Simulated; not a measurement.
Species: Bh I. Configuration: [Rn] 5f14 6d5 7s1.75 7p0.25 (fractional occupations, a model configuration).

Method: Dirac Kohn-Sham, PBEsol, spin-unpolarised, spherical densities, point nucleus; open shells are shared between the two j in proportion to 2j + 1; computed with a radial shooting solver on a logarithmic mesh with Libxc functionals.

Energy parts (Ry):
part                        energy
total                  -83751.1985
kinetic                115723.6678
electron-nucleus      -228506.6115
Hartree                 30297.0461
exchange-correlation    -1265.3010

Orbitals (lengths in bohr, moments of r in powers of bohr; <r^-3> diverges for s and p1/2; r(max) is where P^2 peaks):
orbital,occ.,eigenvalue (Ry),<1/r>,<r>,<r^-3>,r(max)
1s1/2,2,-12503.15,169.7,0.01063,-,0.005886
2s1/2,2,-2484.917,44.60,0.04374,-,0.03762
2p1/2,2,-2404.209,44.28,0.03451,-,0.02535
2p3/2,4,-1785.636,27.21,0.04706,62050,0.03652
3s1/2,2,-656.3041,15.74,0.1154,-,0.1077
3p1/2,2,-620.3191,15.57,0.1074,-,0.09870
3p3/2,4,-472.2575,11.02,0.1298,16490,0.1205
3d3/2,4,-420.1795,10.92,0.1109,2978,0.09143
3d5/2,6,-393.5678,10.19,0.1171,2062,0.09687
4s1/2,2,-182.0459,6.703,0.2480,-,0.2387
4p1/2,2,-165.2968,6.564,0.2445,-,0.2337
4p3/2,4,-123.8975,5.012,0.2861,4721,0.2741
4d3/2,4,-98.94272,4.844,0.2781,826.7,0.2601
4d5/2,6,-91.97543,4.583,0.2895,553.1,0.2708
4f5/2,6,-59.12343,4.361,0.2696,147.9,0.2230
4f7/2,8,-57.11490,4.264,0.2750,135.2,0.2275
5s1/2,2,-44.66525,3.072,0.4959,-,0.4791
5p1/2,2,-37.51219,2.948,0.5075,-,0.4864
5p3/2,4,-26.10881,2.346,0.5921,1291,0.5642
5d3/2,4,-16.01631,2.134,0.6346,199.8,0.5884
5d5/2,6,-14.37317,2.026,0.6615,130.6,0.6114
6s1/2,2,-7.20701,1.314,1.052,-,0.9752
6p1/2,2,-4.86965,1.189,1.146,-,1.039
6p3/2,4,-2.82542,0.9276,1.404,212.9,1.247
5f5/2,6,-2.81569,1.595,0.8222,23.06,0.6809
5f7/2,8,-2.51560,1.550,0.8446,20.54,0.6951
7s1/2,1.75,-0.57281,0.4461,2.851,-,2.424
6d3/2,2,-0.43817,0.6256,2.082,15.93,1.602
6d5/2,3,-0.31587,0.5702,2.287,9.199,1.715
7p1/2,0.0833333,-0.19607,0.3330,3.814,-,3.026
7p3/2,0.166667,-0.08076,0.2363,5.378,10.01,4.032

The highest occupied level is 7p3/2 at -1.099 eV. The density falls to 0.001 e/bohr^3 at r = 4.76 bohr. Summed over all electrons, <r^2> = 88.83 bohr^2, which gives a Langevin (diamagnetic) susceptibility term of -70.4 x 10^-6 cm^3/mol.

Timing: the run behind this took 0.27 s of wall time on one thread (processor not recorded).
